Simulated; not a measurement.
Values are calculated unless marked as measured or tabulated.
All-electron atom: At3+ in [Hg] 6p2 (the NIST ground configuration).

Code: a radial shooting solver on a logarithmic mesh with Libxc functionals. Model: Dirac Kohn-Sham, PBE, spin-unpolarised, spherical densities, point nucleus; open shells fill j = l - 1/2 first.

Energy parts (eV):
| part | energy |
|---|---|
| total | -623840.87 |
| kinetic | 736896.58 |
| electron-nucleus | -1585365.24 |
| Hartree | 235915.71 |
| exchange-correlation | -11287.92 |

Orbitals (lengths in bohr, moments of r in powers of bohr):
orbital  occ.  eigenvalue (eV)      <r^2>
1s1/2       2        -95787.85  0.0003248
2s1/2       2        -17372.17   0.004850
2p1/2       2        -16703.76   0.003395
2p3/2       4        -14102.98   0.004571
3s1/2       2        -4259.932    0.03139
3p1/2       2        -3958.008    0.02843
3p3/2       4        -3371.682    0.03470
3d3/2       4        -2881.801    0.02633
3d5/2       6        -2758.559    0.02801
4s1/2       2        -1025.560     0.1489
4p1/2       2        -893.2136     0.1503
4p3/2       4        -746.7888     0.1802
4d3/2       4        -532.7625     0.1847
4d5/2       6        -505.4678     0.1947
4f5/2       6        -226.5979     0.2044
4f7/2       8        -220.1029     0.2101
5s1/2       2        -214.9425     0.6971
5p1/2       2        -167.7057     0.7837
5p3/2       4        -137.8642     0.9521
5d3/2       4         -70.7361      1.375
5d5/2       6         -66.7863      1.466
6s1/2       2         -46.4401      3.846
6p1/2       2         -34.7378      5.015
6p3/2       0         -30.5924      6.096

The highest occupied level is 6p1/2 at -34.738 eV. The density falls to 0.001 e/bohr^3 at r = 3.66 bohr. For comparison, the ionisation energy in NIST's Atomic Spectra Database is 39.650 eV (semi-empirical). In exact Kohn-Sham theory the highest level is minus the ionisation energy, but local and semilocal functionals leave it too shallow, through self-interaction and a potential that decays too fast; potentials with the right tail come closer.

Beside tabulated values, note that spin-unpolarised runs miss the spin-polarisation part of the exchange energy of open shells.

Run time: the run behind this took 0.18 s (wall time) on one thread (processor not recorded).
